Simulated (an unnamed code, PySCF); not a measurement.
**A set of related gas-phase steps**

Each structure stands at its B3LYP-D3(BJ)/def2-TZVP stationary point, reached from a drawn start (curvature not checked).

(1), H2O2 (SMILES OO) (charge 0, multiplicity 1, Z-matrix in Å and degrees):
```
O
H 1 0.9680
O 1 1.4503 2 100.53
H 3 0.9680 1 100.53 2 -115.87
```

(2), H2O (SMILES O) (charge 0, multiplicity 1):
```xyz
3

O      0.00000     0.00000     0.38961
H      0.00000     0.76499    -0.19486
H      0.00000    -0.76499    -0.19486
```

(3), O4Ru (SMILES [O]=[Ru](=[O])(=[O])=[O]) (charge 0, multiplicity 1):
```xyz
5

Ru     0.0000     0.0000     0.0000
O      0.9691     0.9691     0.9691
O      0.9691    -0.9691    -0.9691
O     -0.9691     0.9691    -0.9691
O     -0.9691    -0.9691     0.9691
```

(4), O3Ru (SMILES [O]=[Ru](=[O])=[O]) (charge 0, multiplicity 1):
```xyz
4

Ru     0.000     0.000     0.000
O      1.674     0.000     0.000
O     -0.837     1.450     0.000
O     -0.837    -1.450     0.000
```

(5), O3 (SMILES O=[O+][O-]) (charge 0, multiplicity 1, Z-matrix in Å and degrees):
```
O
O 1 1.2536
O 1 1.2536 2 118.29
```

(6), O2 (SMILES O=O) (charge 0, multiplicity 3, Z-matrix in Å and degrees):
```
O
O 1 1.2043
```

```json
[
 {"step": "(1) + (4) → (2) + (3)", "quantity": "reaction energy", "PBE/def2-TZVPP (kJ/mol)": "-297.2", "r2SCAN/def2-TZVPP (kJ/mol)": "-304.2", "B3LYP-D3(BJ)/def2-TZVPP (kJ/mol)": "-231.1", "PBE0/def2-TZVPP (kJ/mol)": "-228.0", "wB97M-V/def2-TZVPP (kJ/mol)": "-173.8", "CCSD(T)/def2-QZVPP (kJ/mol)": "-242.0"},
 {"step": "(5) + (4) → (6) + (3)", "quantity": "reaction energy", "PBE/def2-TZVPP (kJ/mol)": "-330.3", "r2SCAN/def2-TZVPP (kJ/mol)": "-374.3", "B3LYP-D3(BJ)/def2-TZVPP (kJ/mol)": "-315.3", "PBE0/def2-TZVPP (kJ/mol)": "-317.8", "wB97M-V/def2-TZVPP (kJ/mol)": "-267.5", "CCSD(T)/def2-QZVPP (kJ/mol)": "-293.8"},
 {"step": "0.5 (6) + (4) → (3)", "quantity": "reaction energy", "PBE/def2-TZVPP (kJ/mol)": "-199.3", "r2SCAN/def2-TZVPP (kJ/mol)": "-194.2", "B3LYP-D3(BJ)/def2-TZVPP (kJ/mol)": "-126.8", "PBE0/def2-TZVPP (kJ/mol)": "-120.8", "wB97M-V/def2-TZVPP (kJ/mol)": "-74.9", "CCSD(T)/def2-QZVPP (kJ/mol)": "-140.0"}
]
```

Right side less left side. No zero-point or thermal terms; singlets are restricted closed shells; open shells are unrestricted; no spin–orbit coupling. The spin states of the d-block species are the ones drawn and need not be the lowest.

Correlated levels freeze the cores.

Programs: unnamed code (Gaussian orbitals); PySCF for the D3/D4 terms. All values are computed, each at the level named. Elements past Kr take the def2 small-core potentials, without spin–orbit coupling.

At CCSD(T)/def2-QZVPP the steps run from -293.8 ((5) + (4) → (6) + (3)) to -140.0 kJ/mol (0.5 (6) + (4) → (3)); 3 of 3 are downhill as written. PBE/def2-TZVPP, r2SCAN/def2-TZVPP, B3LYP-D3(BJ)/def2-TZVPP, PBE0/def2-TZVPP, wB97M-V/def2-TZVPP give the same order. No level here is sure enough to rank the others by; between PBE/def2-TZVPP and CCSD(T)/def2-QZVPP the widest gap is -59.4 kJ/mol, for 0.5 (6) + (4) → (3).

The steps were written down ahead of the runs, not picked by their results: 3 of 3 stand here.

The unnamed code is a first-principles code.
